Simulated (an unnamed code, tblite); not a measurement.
Cost and result up the ladder for WCp2(SH)2 (C₁₀H₁₂S₂W) (25 atoms). The state is a singlet with charge 0. Geometry: PBE-D4/def2-SVP.

| atom | x (Å) | y (Å) | z (Å) |
| --- | --- | --- | --- |
| W1 | -0.1348 | -0.1977 | -0.0742 |
| C2 | -0.0741 | 1.8618 | 0.8847 |
| C3 | -0.6718 | 0.9762 | 1.8568 |
| C4 | -1.9630 | 0.6151 | 1.3380 |
| C5 | -2.1343 | 1.2155 | 0.0692 |
| C6 | -0.9582 | 1.9714 | -0.2538 |
| H7 | 0.8639 | 2.4111 | 1.0156 |
| H8 | -0.2803 | 0.7154 | 2.8466 |
| H9 | -2.6604 | -0.0865 | 1.8065 |
| H10 | -2.9842 | 1.0511 | -0.6007 |
| H11 | -0.8100 | 2.5899 | -1.1464 |
| C12 | 2.0247 | 0.6495 | -0.6692 |
| C13 | 1.5574 | -0.2397 | -1.6776 |
| C14 | 1.4463 | -1.5453 | -1.0658 |
| C15 | 1.8760 | -1.4414 | 0.3013 |
| C16 | 2.2145 | -0.0893 | 0.5489 |
| H17 | 2.1934 | 1.7246 | -0.8014 |
| H18 | 1.3452 | 0.0061 | -2.7233 |
| H19 | 1.0981 | -2.4567 | -1.5601 |
| H20 | 1.8805 | -2.2539 | 1.0351 |
| H21 | 2.5214 | 0.3250 | 1.5174 |
| S22 | -0.9995 | -2.2232 | 0.9741 |
| H23 | -1.8185 | -2.7365 | -0.0075 |
| S24 | -1.4491 | -0.8469 | -2.0181 |
| H25 | -2.0832 | -1.9955 | -1.5960 |

The unnamed code on 4 threads of Intel Xeon Platinum 8259CL on a shared host; xTB runs through tblite. Times are rough, summed over both states, and most runs start from the orbitals of an earlier one. PBE0-D4/def2-SVP serves as the yardstick here, not as an exact answer. The other state is a triplet at its own geometry.

In the def2 sets W takes a core potential; there is no spin–orbit coupling. The xTB rows come from tblite. Correlated methods freeze 20 core orbitals; core or outer-core shells of W are correlated, in sets that lack core-valence functions.

xTB has no spin-polarisation term.

| level | functions | wall time |
| --- | --- | --- |
| GFN1-xTB | 91 | – |
| GFN2-xTB | 79 | – |
| PBE-D4/def2-SVP | 268 | 21 s |
| PBE0-D4/def2-SVP | 268 | 36 s |
| MP2/def2-SVP | 268 | 46 s |

Problem. Estimate what each level gives for the triplet − singlet (eV).

Solution. 
```json
{"level": "GFN1-xTB", "triplet − singlet (eV)": "1.43", "difference from PBE0-D4/def2-SVP (eV)": "0.41"}
{"level": "GFN2-xTB", "triplet − singlet (eV)": "0.77", "difference from PBE0-D4/def2-SVP (eV)": "-0.25"}
{"level": "PBE-D4/def2-SVP", "triplet − singlet (eV)": "1.05", "difference from PBE0-D4/def2-SVP (eV)": "0.03"}
{"level": "PBE0-D4/def2-SVP", "triplet − singlet (eV)": "1.02", "difference from PBE0-D4/def2-SVP (eV)": "0.00"}
{"level": "MP2/def2-SVP", "triplet − singlet (eV)": "1.71", "difference from PBE0-D4/def2-SVP (eV)": "0.69"}
```
